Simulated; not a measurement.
Reactions of C3H4BF (`BC1=CC1F`).

Gas-phase electronic energies from the program, PBE0-D4/def2-TZVP geometries. CCSD(T)/CBS adds triple-zeta CCSD(T) − MP2 to the extrapolated MP2 energy (def2 sets, frozen cores). This one scheme is used for every species. For As, Ge outer-core shells are correlated without core-valence functions, which leaves a few kJ/mol of doubt a bond. Scalar relativity is left out up to krypton. One conformer a species, not always the lowest.

```
                                                           reaction  MP2/CBS(def2) (kJ/mol)  CCSD(T)/CBS(def2) (kJ/mol)
        `BC1=CC1F` + `N[SiH2][SiH3]` → `B[SiH2]N` + `FC1C=C1[SiH3]`                      40                          40
                                `BC1=CC1F` + H₂S → `FC1C=C1S` + BH₃                      69                          74
                      `BC1=CC1F` + `CB(C)F` → `BB(C)F` + `CC1=CC1F`                     101                          96
`BC1=CC1F` + `[CH3][GeH2][CH2]S` → `B[CH2][GeH2][CH3]` + `FC1C=C1S`                     -16                         -12
        `BC1=CC1F` + `C[AsH]C[SiH3]` → `B[AsH]C[SiH3]` + `CC1=CC1F`                       5                           4
              `BC1=CC1F` + `C[SiH](O)F` → `BO[SiH](C)F` + `FC1C=C1`                     -94                         -96
      `BC1=CC1F` + `OB[SiH2][AlH2]` → `BOB[SiH2][AlH2]` + `FC1C=C1`                     -71                         -73
   `BC1=CC1F` + `[CH2]1[NH][AlH]1` → `B[N]1[CH2][AlH]1` + `FC1C=C1`                     -99                         -99
              `BC1=CC1F` + `C#C[SiH2]O` → `BO[SiH2]C#C` + `FC1C=C1`                     -94                         -96
```

Largest T1 diagnostic: 0.017, for `BOB[SiH2][AlH2]`.

Wall times of runs on species here (3 to 13 atoms): PBE0-D4/def2-TZVP relaxation (23 runs), 0.6 s to 2.9 min each; PBE0-D4/def2-TZVP vibrational analysis (17 runs), 2.9 s to 3.7 min each. They ran on 2 to 4 threads of various AMD EPYC, Arm Neoverse and Intel Xeon processors (where recorded). Some hosts were shared with other jobs. The program was a development build.
